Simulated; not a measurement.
The numbers below are computed, except where a source is named.
Kinetic energies: the exact non-interacting value of the Kohn-Sham orbitals and orbital-free approximations, in hartree. Species: Mt4+ [Rn] 5f14 6d5; Og [Rn] 5f14 6d10 7s2 7p6. Level of theory: non-relativistic Kohn-Sham, PBE, spin-polarised, spherical densities, point nucleus (a radial shooting solver on a logarithmic mesh with Libxc functionals). Every spin shell is full or empty, so the densities are truly spherical. Functionals are evaluated on that one density, not self-consistently.

| functional | Mt4+ | Og |
|---|---|---|
| exact | 38379.8 | 46322.7 |
| Thomas-Fermi | 36781 | 44434 |
| TF + vW | 49022 | 58819 |
| TF + vW/9 | 38141 | 46032 |
| TF + vW/5 | 39229 | 47311 |
| LC94 | 38397 | 46336 |
| APBEK | 38401 | 46340 |
| Perdew 92 | 38144 | 46035 |
| Thakkar | 38053 | 45910 |
| Pearson | 38095 | 45979 |
| PG1 | 42611 | 51268 |
| DePristo-Kress | 38305 | 46223 |
| Ernzerhof | 38210 | 46111 |

Cost: of two timed runs behind this, the shorter needed 0.5 s of wall time and the longer 0.55 s, on one thread (processor not recorded).
